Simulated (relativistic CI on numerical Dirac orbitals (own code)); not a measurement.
Bk84+: q coefficients and field-shift factors

Calculated at this level of theory: Dirac-Coulomb-Breit CI, separate exchange-only KLI orbitals for each configuration, derivatives by finite differences, unscaled Slater integrals, QED left out (own radial code, finite nucleus).

Configuration list (outside the closed core [Ne]): 3s²3p, 3s²3d, 3s3p², 3p³, 3s3p3d, 3p3d², 3s3d², 3p²3d. Levels of other configurations are missing.

With x = (α/α₀)² − 1 an excitation energy changes as ω = ω₀ + qx; K = 2q/ω₀ is the relative enhancement. Terms are leading LS components, so labels can repeat. The field-shift factor is F = δν/δ⟨r²⟩ for the transition from the lowest level.

Lowest level 3s²3p ²P°1/2.

| Level | ω₀ (cm⁻¹) | q (cm⁻¹) | K | F (GHz/fm²) |
| --- | --- | --- | --- | --- |
| 3s3p² ⁴P1/2 | 2253150 | 922800 | 0.819 | -68800 |
| 3s²3p ²P°3/2 | 11171657 | 1.645e+07 | 2.95 | -11400 |
| 3s3p² ⁴P3/2 | 13042571 | 1.727e+07 | 2.65 | -77900 |
| 3s3p² ²D5/2 | 13263341 | 1.73e+07 | 2.61 | -79100 |
| 3s²3d ²D3/2 | 13415325 | 1.705e+07 | 2.54 | -53800 |
| 3s3p² ²P1/2 | 13617369 | 1.735e+07 | 2.55 | -79700 |
| 3s²3d ²D3/2 | 13963219 | 1.701e+07 | 2.44 | -38600 |
| 3s3p3d ⁴F°3/2 | 15438253 | 1.75e+07 | 2.27 | -83200 |
| 3s3p3d ⁴F°5/2 | 15672544 | 1.75e+07 | 2.23 | -79300 |
| 3p³ ²P°3/2 | 15714043 | 1.795e+07 | 2.28 | -121000 |
| 3s3p3d ⁴D°1/2 | 16007610 | 1.761e+07 | 2.2 | -79200 |
| 3s²3d ²D5/2 | 16051665 | 1.911e+07 | 2.38 | -11500 |
| 3s3p3d ²P°3/2 | 16183446 | 1.789e+07 | 2.21 | -101000 |

At this charge energies of transitions that change n are usually good to better than 1 %, and those within a shell (Δn = 0) to a few per cent.
